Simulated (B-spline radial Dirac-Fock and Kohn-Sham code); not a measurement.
What relativity does to the binding energies of Lr⁶³⁺

System: lawrencium as Lr⁶³⁺, [Kr] 4d4.

Both columns are ΔSCF binding energies of the configuration average from a B-spline atomic structure program: non-relativistic Hartree-Fock with a point nucleus, and Dirac-Fock with a finite nucleus and the Coulomb interaction alone, averaged over the two j levels with weights 2j+1.

| shell | Hartree-Fock (eV) | Dirac-Fock (eV) | shift (eV) | shift (%) |
| --- | --- | --- | --- | --- |
| 1s | 131431.0 | 157876.5 | +26445.50 | +20.12 |
| 2s | 26530.4 | 34053.5 | +7523.08 | +28.36 |
| 2p | 25852.0 | 28516.1 | +2664.15 | +10.31 |
| 3s | 9565.2 | 11635.1 | +2069.85 | +21.64 |
| 3p | 9239.7 | 10076.0 | +836.31 | +9.05 |
| 3d | 8647.2 | 8669.3 | +22.11 | +0.26 |
| 4s | 4687.7 | 5424.1 | +736.35 | +15.71 |
| 4p | 4525.6 | 4841.0 | +315.42 | +6.97 |
| 4d | 4262.1 | 4301.6 | +39.42 | +0.92 |

Relativity binds 1s, 2s, 2p, 3s, 3p, 3d, 4s, 4p, 4d more strongly, among those listed most of all 2s in relative terms.

Values without a named source are computed, but for edge energies of neutral atoms, which are taken from tables.
